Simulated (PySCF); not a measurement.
**¹⁵N chemical shifts**

How the numbers were obtained: shielding tensors at PBE0/pcSseg-1 (GIAO), GFN2-xTB structure, in PySCF 2.14.0 with density-fitted response routines (relativity neglected, rapidly exchanging positions averaged, no solvent, one computed conformer).

Shieldings were converted by a linear fit to measured shifts: ¹⁵N: δ = -148.07 − 0.921σ (rms 6.3 ppm, 71 shifts vs CH3NO2, solution or neat liquid). A few per cent of atoms miss by over 2 rms, more outside the fitted compound classes.

Give the ¹⁵N shifts of `N#C[SiH2]O[SiH](O[SiH3])O[SiH3]`, `C=C(C(N)=O)[Si@@H](O)[SiH2]NC`, `O=Cc1nnc(Cl)o1`, `CC(=O)[C@@H]1OC[Si@H](N)N[SiH2]1`, `N#C[SiH2]/C=C(\F)[SiH3]`, `C=Cc1ncc(Cl)nn1`.

Results:


| compound | environment | δ (ppm) |
| --- | --- | --- |
| N#C[SiH2]O[SiH](O[SiH3])O[SiH3] | nitrile nitrogen | -62.3 |
| [CH2:1]=[C:2]([C:3]([NH2:4])=[O:5])[Si@@H:6]([OH:7])[SiH2:8][NH:9][CH3:10] | N4: amide-type nitrogen | -291.5 |
| [CH2:1]=[C:2]([C:3]([NH2:4])=[O:5])[Si@@H:6]([OH:7])[SiH2:8][NH:9][CH3:10] | N9: nitrogen bonded to C, Si, H | -392.5 |
| [O:1]=[CH:2][c:3]1[n:4][n:5][c:6]([Cl:7])[o:8]1 | N4: pyridine-type nitrogen of an azole | -26.9 |
| [O:1]=[CH:2][c:3]1[n:4][n:5][c:6]([Cl:7])[o:8]1 | N5: pyridine-type nitrogen of an azole | -66.8 |
| [CH3:1][C:2](=[O:3])[C@@H:4]1[O:5][CH2:6][Si@H:7]([NH2:8])[NH:9][SiH2:10]1 | N8: nitrogen bonded to Si, 2 H | -372.7 |
| [CH3:1][C:2](=[O:3])[C@@H:4]1[O:5][CH2:6][Si@H:7]([NH2:8])[NH:9][SiH2:10]1 | N9: nitrogen bonded to 2 Si, H, in a 6-membered ring | -380.6 |
| N#C[SiH2]/C=C(\F)[SiH3] | nitrile nitrogen | -57.6 |
| [CH2:1]=[CH:2][c:3]1[n:4][cH:5][c:6]([Cl:7])[n:8][n:9]1 | N8: pyridine-type ring nitrogen | 46.3 |
| [CH2:1]=[CH:2][c:3]1[n:4][cH:5][c:6]([Cl:7])[n:8][n:9]1 | N9: pyridine-type ring nitrogen | 10.7 |
| [CH2:1]=[CH:2][c:3]1[n:4][cH:5][c:6]([Cl:7])[n:8][n:9]1 | N4: pyridine-type ring nitrogen | -94.9 |

Cost: 6 timed runs behind this (PBE0/pcSseg-1 NMR shielding; inputs of 9 to 22 atoms) took 40 s to 2 min of wall time each (median 85 s), on one thread of various Arm Neoverse and Intel Xeon processors. The hosts were shared, so the times are rough.
